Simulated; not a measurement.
Values are calculated unless marked as measured or tabulated.
No, 102 electrons, occupied as [Rn] 5f14 7s2.

Code: a radial shooting solver on a logarithmic mesh with Libxc functionals. Model: Dirac Kohn-Sham, PBE, spin-unpolarised, spherical densities, finite nucleus; Fermi nuclear charge, rms radius 5.9 fm (estimated from 0.836 A^(1/3) + 0.57 fm).

Energy parts (Ry):
| part | energy |
|---|---|
| total | -73519.4315 |
| kinetic | 96020.6185 |
| electron-nucleus | -195407.0890 |
| Hartree | 27033.6499 |
| exchange-correlation | -1166.6110 |

Orbitals (lengths in bohr, moments of r in powers of bohr):
| orbital | occ. | eigenvalue (Ry) | <1/r> | <r^2> | small-component weight |
|---|---|---|---|---|---|
| 1s1/2 | 2 | -10985.66 | 149.4 | 0.0001930 | 1.63e-01 |
| 2s1/2 | 2 | -2136.986 | 38.79 | 0.002789 | 3.92e-02 |
| 2p1/2 | 2 | -2071.870 | 38.91 | 0.001866 | 3.96e-02 |
| 2p3/2 | 4 | -1595.155 | 25.71 | 0.003019 | 3.18e-02 |
| 3s1/2 | 2 | -556.2484 | 13.91 | 0.01816 | 1.37e-02 |
| 3p1/2 | 2 | -525.5647 | 13.85 | 0.01609 | 1.37e-02 |
| 3p3/2 | 4 | -412.8011 | 10.34 | 0.02209 | 1.14e-02 |
| 3d3/2 | 4 | -364.5818 | 10.24 | 0.01635 | 1.13e-02 |
| 3d5/2 | 6 | -343.2642 | 9.622 | 0.01792 | 1.07e-02 |
| 4s1/2 | 2 | -149.5734 | 5.964 | 0.08252 | 5.16e-03 |
| 4p1/2 | 2 | -135.1245 | 5.863 | 0.08109 | 5.07e-03 |
| 4p3/2 | 4 | -104.2431 | 4.663 | 0.1064 | 4.18e-03 |
| 4d3/2 | 4 | -81.49054 | 4.491 | 0.1031 | 3.96e-03 |
| 4d5/2 | 6 | -76.07383 | 4.271 | 0.1107 | 3.76e-03 |
| 4f5/2 | 6 | -46.09144 | 4.038 | 0.09900 | 3.42e-03 |
| 4f7/2 | 8 | -44.56896 | 3.956 | 0.1025 | 3.34e-03 |
| 5s1/2 | 2 | -34.48133 | 2.717 | 0.3341 | 1.82e-03 |
| 5p1/2 | 2 | -28.41952 | 2.607 | 0.3541 | 1.71e-03 |
| 5p3/2 | 4 | -20.29164 | 2.143 | 0.4656 | 1.37e-03 |
| 5d3/2 | 4 | -11.43276 | 1.923 | 0.5580 | 1.14e-03 |
| 5d5/2 | 6 | -10.24048 | 1.833 | 0.6037 | 1.07e-03 |
| 6s1/2 | 2 | -4.64757 | 1.120 | 1.639 | 4.35e-04 |
| 6p1/2 | 2 | -2.83661 | 0.9912 | 2.055 | 3.46e-04 |
| 6p3/2 | 4 | -1.62715 | 0.7805 | 3.112 | 2.26e-04 |
| 5f5/2 | 6 | -0.51193 | 1.302 | 1.346 | 5.82e-04 |
| 5f7/2 | 8 | -0.34062 | 1.253 | 1.501 | 5.46e-04 |
| 7s1/2 | 2 | -0.30403 | 0.3324 | 16.25 | 3.76e-05 |

The highest occupied level is 7s1/2 at -4.137 eV. The density falls to 0.001 e/bohr^3 at r = 4.96 bohr. The electron density at the nucleus is 1.449e+07 e/bohr^3. For comparison, the ionisation energy in NIST's Atomic Spectra Database is 6.626 eV (measured). In exact Kohn-Sham theory the highest level is minus the ionisation energy, but local and semilocal functionals leave it too shallow, through self-interaction and a potential that decays too fast; potentials with the right tail come closer. Summed over all electrons, <r^2> = 85.10 bohr^2, which gives a Langevin (diamagnetic) susceptibility term of -67.4 x 10^-6 cm^3/mol.

Cost: the run behind this needed 0.29 s of wall time on one thread (processor not recorded).
